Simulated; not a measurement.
A short molecular-dynamics run on C2H8GaN (`C[N](C)[GaH2]`).

```yaml
crystal:
  periodic: [false, false, false]
  atoms:
    - {symbol: C, position_ang: [-0.158504, 1.312654, -0.463164]}
    - {symbol: N, position_ang: [-0.028822, -0.056193, -0.035907]}
    - {symbol: C, position_ang: [0.732576, -0.193318, 1.178419]}
    - {symbol: Ga, position_ang: [-0.751001, -1.464287, -0.935674]}
    - {symbol: H, position_ang: [-0.740356, 1.377240, -1.384719]}
    - {symbol: H, position_ang: [-0.661501, 1.927452, 0.297716]}
    - {symbol: H, position_ang: [0.823176, 1.772111, -0.650572]}
    - {symbol: H, position_ang: [0.268370, 0.356190, 2.010569]}
    - {symbol: H, position_ang: [1.752951, 0.200686, 1.062155]}
    - {symbol: H, position_ang: [0.809532, -1.242377, 1.470894]}
    - {symbol: H, position_ang: [-1.544039, -1.114729, -2.234522]}
    - {symbol: H, position_ang: [-0.502382, -2.875416, -0.315183]}
basis:
  gaussian: {orbitals: "6-31G*"}
hamiltonian: {xc: {name: PBE}, dispersion: d4}
md: {timestep: 0.5 fs, n_steps: 50, ensemble: nvt_nose_hoover, temperature: 1500, initial_velocities: maxwell_boltzmann, seed: 12}
```

```sh
$ dft run in.yaml --threads 4 --pin off --events-out ev --progress --plain --max-ram 10444MiB
```

| step | time (fs) | potential energy (eV) | kinetic (eV) | T (K) | conserved (eV) |
| --- | --- | --- | --- | --- | --- |
| 0 | 0.0 | -56051.9670 | 1.9389 | 1500 | -56050.0281 |
| 1 | 0.5 | -56051.9415 | 1.9136 | 1480 | -56050.0279 |
| 2 | 1.0 | -56051.8602 | 1.8334 | 1418 | -56050.0268 |
| 3 | 1.5 | -56051.7409 | 1.7157 | 1327 | -56050.0252 |
| 4 | 2.0 | -56051.6085 | 1.5848 | 1226 | -56050.0238 |
| 5 | 2.5 | -56051.4852 | 1.4623 | 1131 | -56050.0230 |
| 6 | 3.0 | -56051.3825 | 1.3596 | 1052 | -56050.0231 |
| 7 | 3.5 | -56051.3007 | 1.2775 | 988 | -56050.0234 |
| 8 | 4.0 | -56051.2342 | 1.2106 | 937 | -56050.0238 |
| 9 | 4.5 | -56051.1772 | 1.1536 | 892 | -56050.0239 |
| 10 | 5.0 | -56051.1268 | 1.1032 | 854 | -56050.0240 |
| 11 | 5.5 | -56051.0817 | 1.0582 | 819 | -56050.0240 |
| 12 | 6.0 | -56051.0408 | 1.0173 | 787 | -56050.0242 |
| 13 | 6.5 | -56051.0019 | 0.9785 | 757 | -56050.0244 |
| 14 | 7.0 | -56050.9630 | 0.9396 | 727 | -56050.0244 |
| 15 | 7.5 | -56050.9243 | 0.9015 | 697 | -56050.0241 |
| 16 | 8.0 | -56050.8917 | 0.8698 | 673 | -56050.0234 |
| 17 | 8.5 | -56050.8763 | 0.8554 | 662 | -56050.0226 |
| 18 | 9.0 | -56050.8905 | 0.8703 | 673 | -56050.0223 |
| 19 | 9.5 | -56050.9403 | 0.9199 | 712 | -56050.0227 |
| 20 | 10.0 | -56051.0182 | 0.9967 | 771 | -56050.0241 |
| 21 | 10.5 | -56051.1038 | 1.0810 | 836 | -56050.0258 |
| 22 | 11.0 | -56051.1713 | 1.1477 | 888 | -56050.0271 |
| 23 | 11.5 | -56051.2003 | 1.1768 | 910 | -56050.0275 |
| 24 | 12.0 | -56051.1840 | 1.1616 | 899 | -56050.0269 |
| 25 | 12.5 | -56051.1300 | 1.1092 | 858 | -56050.0258 |
| 26 | 13.0 | -56051.0545 | 1.0353 | 801 | -56050.0248 |
| 27 | 13.5 | -56050.9730 | 0.9549 | 739 | -56050.0242 |
| 28 | 14.0 | -56050.8942 | 0.8767 | 678 | -56050.0241 |
| 29 | 14.5 | -56050.8204 | 0.8034 | 622 | -56050.0240 |
| 30 | 15.0 | -56050.7521 | 0.7357 | 569 | -56050.0239 |
| 31 | 15.5 | -56050.6916 | 0.6760 | 523 | -56050.0235 |
| 32 | 16.0 | -56050.6438 | 0.6290 | 487 | -56050.0232 |
| 33 | 16.5 | -56050.6136 | 0.5994 | 464 | -56050.0230 |
| 34 | 17.0 | -56050.6038 | 0.5899 | 456 | -56050.0231 |
| 35 | 17.5 | -56050.6129 | 0.5991 | 463 | -56050.0234 |
| 36 | 18.0 | -56050.6352 | 0.6213 | 481 | -56050.0240 |
| 37 | 18.5 | -56050.6624 | 0.6484 | 502 | -56050.0246 |
| 38 | 19.0 | -56050.6862 | 0.6726 | 520 | -56050.0249 |
| 39 | 19.5 | -56050.7038 | 0.6910 | 535 | -56050.0247 |
| 40 | 20.0 | -56050.7203 | 0.7090 | 548 | -56050.0239 |
| 41 | 20.5 | -56050.7489 | 0.7391 | 572 | -56050.0230 |
| 42 | 21.0 | -56050.8027 | 0.7939 | 614 | -56050.0229 |
| 43 | 21.5 | -56050.8840 | 0.8750 | 677 | -56050.0239 |
| 44 | 22.0 | -56050.9779 | 0.9681 | 749 | -56050.0256 |
| 45 | 22.5 | -56051.0589 | 1.0488 | 811 | -56050.0270 |
| 46 | 23.0 | -56051.1058 | 1.0966 | 848 | -56050.0273 |
| 47 | 23.5 | -56051.1127 | 1.1054 | 855 | -56050.0266 |
| 48 | 24.0 | -56051.0880 | 1.0830 | 838 | -56050.0257 |
| 49 | 24.5 | -56051.0453 | 1.0422 | 806 | -56050.0250 |
| 50 | 25.0 | -56050.9949 | 0.9934 | 769 | -56050.0246 |

Velocities are drawn at the set temperature; a run this short doesn't reach equilibrium.

Frames (Å, forces in eV/Å):

```xyz
12
time=0.0 fs
C    -0.159    1.313   -0.463   -0.040    0.112   -0.081
N    -0.029   -0.056   -0.036   -0.014   -0.027   -0.017
C     0.733   -0.193    1.178    0.064   -0.064    0.111
Ga   -0.751   -1.464   -0.936   -0.144   -0.280   -0.179
H    -0.740    1.377   -1.385   -0.197    0.001   -0.308
H    -0.662    1.927    0.298   -0.161    0.200    0.256
H     0.823    1.772   -0.651    0.326    0.149   -0.055
H     0.268    0.356    2.011   -0.154    0.187    0.270
H     1.753    0.201    1.062    0.333    0.136   -0.042
H     0.810   -1.242    1.471    0.015   -0.356    0.082
H    -1.544   -1.115   -2.235   -0.072    0.068   -0.124
H    -0.502   -2.875   -0.315    0.042   -0.125    0.087
12
time=1.5 fs
C    -0.164    1.290   -0.466    0.586    1.322   -0.432
N    -0.019   -0.057   -0.045    0.135   -0.444    0.266
C     0.726   -0.190    1.185    0.737    2.672   -0.840
Ga   -0.749   -1.462   -0.932   -0.429   -0.265   -0.440
H    -0.724    1.331   -1.423    0.047    0.227    0.269
H    -0.659    1.885    0.324   -0.440    0.149   -0.056
H     0.830    1.847   -0.595   -0.572   -0.704   -0.129
H     0.207    0.361    2.021    0.563   -0.151   -0.315
H     1.786    0.230    0.976   -1.093   -0.372    0.808
H     0.786   -1.200    1.411    0.350   -2.365    0.847
H    -1.572   -1.022   -2.190   -0.030    0.022   -0.152
H    -0.613   -2.923   -0.406    0.146   -0.091    0.174
12
time=3.0 fs
C    -0.169    1.270   -0.470    0.709    2.355   -0.465
N    -0.009   -0.059   -0.055    0.269   -0.812    0.525
C     0.721   -0.181    1.189    0.971    2.744   -1.258
Ga   -0.746   -1.460   -0.929   -0.756   -0.423   -0.708
H    -0.706    1.289   -1.455    0.179    0.428    0.693
H    -0.666    1.845    0.348   -0.570    0.050   -0.442
H     0.825    1.908   -0.543   -0.983   -1.305   -0.307
H     0.156    0.364    2.025    1.014   -0.333   -0.609
H     1.797    0.251    0.906   -1.633   -0.581    1.455
H     0.770   -1.205    1.367    0.497   -2.196    1.026
H    -1.600   -0.928   -2.149    0.068   -0.072   -0.094
H    -0.720   -2.973   -0.492    0.235    0.144    0.185
12
time=4.5 fs
C    -0.172    1.253   -0.475    0.517    2.944   -0.180
N     0.002   -0.062   -0.063    0.333   -1.137    0.690
C     0.717   -0.169    1.192    0.973    0.307   -1.309
Ga   -0.744   -1.459   -0.926   -1.117   -0.642   -0.975
H    -0.685    1.256   -1.473    0.118    0.574    0.746
H    -0.685    1.807    0.364   -0.624   -0.004   -0.743
H     0.799    1.941   -0.498   -0.902   -1.510   -0.495
H     0.128    0.359    2.016    1.090   -0.274   -0.521
H     1.774    0.260    0.868   -1.399   -0.504    1.776
H     0.765   -1.254    1.346    0.477   -0.017    0.834
H    -1.626   -0.836   -2.110    0.191   -0.209   -0.004
H    -0.823   -3.019   -0.575    0.342    0.473    0.180
12
time=6.0 fs
C    -0.175    1.242   -0.480    0.117    2.938    0.309
N     0.013   -0.067   -0.070    0.337   -1.367    0.748
C     0.715   -0.155    1.192    0.562   -2.072   -1.288
Ga   -0.742   -1.457   -0.923   -1.477   -0.815   -1.224
H    -0.662    1.236   -1.476   -0.106    0.637    0.403
H    -0.718    1.769    0.363   -0.649    0.029   -0.863
H     0.755    1.943   -0.463   -0.390   -1.270   -0.614
H     0.122    0.349    1.997    0.791   -0.009   -0.087
H     1.722    0.259    0.867   -0.362   -0.126    1.685
H     0.770   -1.304    1.342    0.410    1.654    0.665
H    -1.649   -0.749   -2.071    0.300   -0.364    0.067
H    -0.917   -3.055   -0.654    0.468    0.765    0.199
12
time=7.5 fs
C    -0.178    1.237   -0.484   -0.641    2.214    0.786
N     0.025   -0.074   -0.077    0.340   -1.391    0.732
C     0.715   -0.146    1.189   -0.494   -3.727   -1.057
Ga   -0.741   -1.456   -0.921   -1.795   -0.898   -1.442
H    -0.641    1.229   -1.470   -0.374    0.606   -0.169
H    -0.764    1.732    0.345   -0.623    0.129   -0.800
H     0.703    1.917   -0.440    0.581   -0.513   -0.594
H     0.132    0.339    1.976    0.228    0.352    0.517
H     1.663    0.256    0.901    1.483    0.595    1.144
H     0.783   -1.321    1.353    0.334    2.205    0.542
H    -1.665   -0.670   -2.031    0.370   -0.508    0.094
H    -1.002   -3.075   -0.729    0.590    0.936    0.246
12
time=9.0 fs
C    -0.181    1.235   -0.487   -1.707    1.003    0.914
N     0.037   -0.083   -0.082    0.404   -1.135    0.705
C     0.713   -0.142    1.185   -1.217   -4.083   -0.716
Ga   -0.740   -1.455   -0.919   -2.046   -0.897   -1.622
H    -0.628    1.235   -1.468   -0.485    0.486   -0.588
H    -0.824    1.697    0.309   -0.485    0.252   -0.611
H     0.664    1.882   -0.431    1.715    0.531   -0.412
H     0.148    0.336    1.966   -0.272    0.568    0.874
H     1.636    0.266    0.961    2.758    1.148    0.618
H     0.804   -1.291    1.376    0.258    1.787    0.458
H    -1.673   -0.601   -1.988    0.388   -0.618    0.070
H    -1.074   -3.075   -0.798    0.689    0.959    0.311
12
time=10.5 fs
C    -0.188    1.235   -0.488   -2.125    0.270    0.545
N     0.050   -0.094   -0.086    0.509   -0.647    0.692
C     0.709   -0.146    1.180   -0.067   -1.941   -0.358
Ga   -0.740   -1.454   -0.917   -2.212   -0.824   -1.756
H    -0.625    1.252   -1.477   -0.304    0.295   -0.534
H    -0.894    1.668    0.260   -0.204    0.354   -0.359
H     0.660    1.856   -0.430    1.889    0.961   -0.184
H     0.158    0.345    1.973   -0.386    0.427    0.598
H     1.664    0.298    1.034    1.566    0.673    0.480
H     0.830   -1.225    1.408    0.236    0.288    0.500
H    -1.673   -0.546   -1.944    0.351   -0.679   -0.003
H    -1.132   -3.054   -0.860    0.746    0.824    0.379
12
time=12.0 fs
C    -0.198    1.236   -0.489   -1.289    0.470   -0.080
N     0.064   -0.105   -0.088    0.588   -0.066    0.676
C     0.705   -0.154    1.174    1.461    1.601    0.343
Ga   -0.741   -1.454   -0.917   -2.265   -0.666   -1.826
H    -0.628    1.274   -1.498    0.073    0.052   -0.113
H    -0.968    1.646    0.204    0.171    0.405   -0.087
H     0.695    1.850   -0.434    0.617    0.427   -0.024
H     0.161    0.363    1.993   -0.196    0.035   -0.120
H     1.724    0.344    1.117   -0.508   -0.245    0.176
H     0.862   -1.153    1.452    0.343   -1.852    0.732
H    -1.666   -0.505   -1.901    0.261   -0.680   -0.117
H    -1.173   -3.016   -0.915    0.746    0.519    0.438
12
time=13.5 fs
C    -0.211    1.237   -0.489   -0.147    0.811   -0.627
N     0.078   -0.117   -0.090    0.588    0.491    0.601
C     0.704   -0.158    1.169    2.258    3.162    1.513
Ga   -0.742   -1.454   -0.916   -2.176   -0.384   -1.802
H    -0.630    1.298   -1.521    0.424   -0.196    0.300
H    -1.039    1.633    0.145    0.542    0.387    0.168
H     0.742    1.853   -0.437   -0.887   -0.218    0.097
H     0.159    0.382    2.011   -0.027   -0.316   -0.739
H     1.775    0.386    1.204   -1.660   -0.781   -0.356
H     0.901   -1.119    1.511    0.287   -2.388    0.634
H    -1.653   -0.478   -1.859    0.121   -0.611   -0.264
H    -1.199   -2.967   -0.960    0.677    0.043    0.475
12
time=15.0 fs
C    -0.224    1.240   -0.491    0.602    0.793   -0.882
N     0.094   -0.128   -0.091    0.490    0.943    0.430
C     0.707   -0.157    1.166    2.839    1.991    3.087
Ga   -0.744   -1.453   -0.916   -1.937    0.020   -1.660
H    -0.622    1.318   -1.538    0.600   -0.391    0.445
H    -1.098    1.628    0.090    0.816    0.316    0.387
H     0.772    1.852   -0.439   -1.729   -0.458    0.201
H     0.157    0.394    2.013   -0.040   -0.486   -0.964
H     1.792    0.411    1.283   -1.918   -0.922   -0.863
H     0.945   -1.133    1.582   -0.215   -0.773   -0.228
H    -1.637   -0.465   -1.824   -0.051   -0.477   -0.431
H    -1.210   -2.918   -0.995    0.545   -0.557    0.477
12
time=16.5 fs
C    -0.236    1.244   -0.494    0.920    0.394   -0.787
N     0.110   -0.138   -0.091    0.345    1.237    0.234
C     0.715   -0.153    1.169    2.994    0.429    4.039
Ga   -0.746   -1.453   -0.917   -1.609    0.439   -1.425
H    -0.602    1.329   -1.546    0.562   -0.503    0.259
H    -1.140    1.630    0.044    0.918    0.227    0.561
H     0.765    1.841   -0.437   -1.790   -0.292    0.288
H     0.153    0.395    1.995   -0.253   -0.457   -0.738
H     1.768    0.417    1.344   -1.539   -0.776   -1.213
H     0.985   -1.163    1.649   -0.719    0.734   -1.076
H    -1.623   -0.462   -1.798   -0.226   -0.306   -0.592
H    -1.210   -2.880   -1.020    0.396   -1.125    0.451
12
time=18.0 fs
C    -0.246    1.250   -0.499    0.736   -0.387   -0.451
N     0.127   -0.146   -0.091    0.223    1.376    0.103
C     0.728   -0.148    1.179    2.230   -0.814    3.774
Ga   -0.750   -1.453   -0.918   -1.320    0.665   -1.174
H    -0.571    1.330   -1.549    0.357   -0.523   -0.155
H    -1.162    1.636    0.009    0.813    0.143    0.671
H     0.722    1.825   -0.428   -1.035    0.256    0.380
H     0.143    0.388    1.962   -0.617   -0.244   -0.147
H     1.712    0.407    1.379   -0.409   -0.229   -1.282
H     1.010   -1.179    1.693   -0.936    1.324   -1.433
H    -1.613   -0.465   -1.784   -0.360   -0.157   -0.708
H    -1.200   -2.866   -1.035    0.317   -1.409    0.422
12
time=19.5 fs
C    -0.255    1.254   -0.504    0.001   -1.495   -0.163
N     0.144   -0.152   -0.091    0.157    1.421    0.073
C     0.745   -0.144    1.196    0.186   -1.934    2.513
Ga   -0.753   -1.452   -0.920   -1.178    0.563   -0.998
H    -0.531    1.320   -1.555    0.109   -0.463   -0.517
H    -1.168    1.646   -0.012    0.518    0.060    0.695
H     0.657    1.815   -0.411    0.431    1.116    0.511
H     0.121    0.375    1.925   -0.893    0.013    0.476
H     1.649    0.393    1.388    1.586    0.895   -0.946
H     1.015   -1.168    1.708   -0.862    1.157   -1.327
H    -1.611   -0.472   -1.786   -0.411   -0.093   -0.734
H    -1.184   -2.881   -1.041    0.357   -1.240    0.419
12
time=21.0 fs
C    -0.264    1.255   -0.510   -0.393   -2.300   -0.151
N     0.161   -0.155   -0.091    0.109    1.428    0.115
C     0.762   -0.144    1.217   -2.048   -1.854    1.027
Ga   -0.757   -1.452   -0.922   -1.168    0.216   -0.927
H    -0.489    1.299   -1.571   -0.060   -0.333   -0.488
H    -1.162    1.657   -0.017    0.115   -0.047    0.617
H     0.601    1.829   -0.383    1.513    1.660    0.590
H     0.080    0.362    1.898   -0.665    0.070    0.689
H     1.619    0.398    1.376    2.974    1.820   -0.496
H     1.002   -1.134    1.694   -0.487    0.185   -0.761
H    -1.618   -0.481   -1.803   -0.360   -0.140   -0.650
H    -1.160   -2.923   -1.038    0.468   -0.704    0.435
12
time=22.5 fs
C    -0.274    1.253   -0.516    0.649   -1.905   -0.148
N     0.179   -0.157   -0.090    0.024    1.416    0.185
C     0.776   -0.147    1.240   -2.284    0.944   -0.198
Ga   -0.761   -1.451   -0.924   -1.191   -0.170   -0.919
H    -0.448    1.272   -1.598   -0.149   -0.140   -0.036
H    -1.154    1.667   -0.010   -0.222   -0.205    0.420
H     0.574    1.876   -0.343    0.963    1.029    0.349
H     0.025    0.350    1.886    0.093   -0.081    0.501
H     1.649    0.440    1.353    1.641    1.025   -0.321
H     0.979   -1.096    1.665    0.141   -1.591    0.200
H    -1.632   -0.494   -1.834   -0.225   -0.266   -0.475
H    -1.126   -2.980   -1.025    0.561   -0.057    0.443
12
time=24.0 fs
C    -0.282    1.247   -0.522    2.060   -0.792    0.153
N     0.196   -0.156   -0.089   -0.105    1.398    0.249
C     0.786   -0.147    1.263   -1.482    3.624   -1.086
Ga   -0.766   -1.450   -0.926   -1.157   -0.449   -0.909
H    -0.411    1.242   -1.625   -0.231    0.089    0.503
H    -1.150    1.673    0.006   -0.325   -0.417    0.097
H     0.567    1.944   -0.296   -0.244   -0.233   -0.165
H    -0.027    0.337    1.884    0.897   -0.219    0.274
H     1.712    0.502    1.323   -0.548   -0.507   -0.063
H     0.958   -1.092    1.639    0.600   -2.584    0.779
H    -1.651   -0.512   -1.875   -0.050   -0.407   -0.256
H    -1.080   -3.038   -1.003    0.585    0.498    0.424
12
time=25.0 fs
C    -0.286    1.243   -0.527    2.577   -0.151    0.501
N     0.208   -0.154   -0.088   -0.213    1.371    0.267
C     0.792   -0.145    1.278   -0.979    3.489   -1.240
Ga   -0.769   -1.450   -0.928   -1.079   -0.553   -0.875
H    -0.388    1.222   -1.637   -0.298    0.233    0.726
H    -1.151    1.672    0.019   -0.271   -0.564   -0.158
H     0.562    1.989   -0.266   -0.759   -0.909   -0.486
H    -0.053    0.325    1.886    1.245   -0.229    0.212
H     1.751    0.539    1.302   -1.463   -1.197    0.183
H     0.951   -1.119    1.630    0.613   -1.780    0.581
H    -1.664   -0.528   -1.906    0.066   -0.482   -0.109
H    -1.042   -3.072   -0.983    0.562    0.771    0.396
```

Hardware: 4 threads of an Arm Neoverse V1 on a shared host. Wall time 59 s, peak host memory 0.47 GiB.
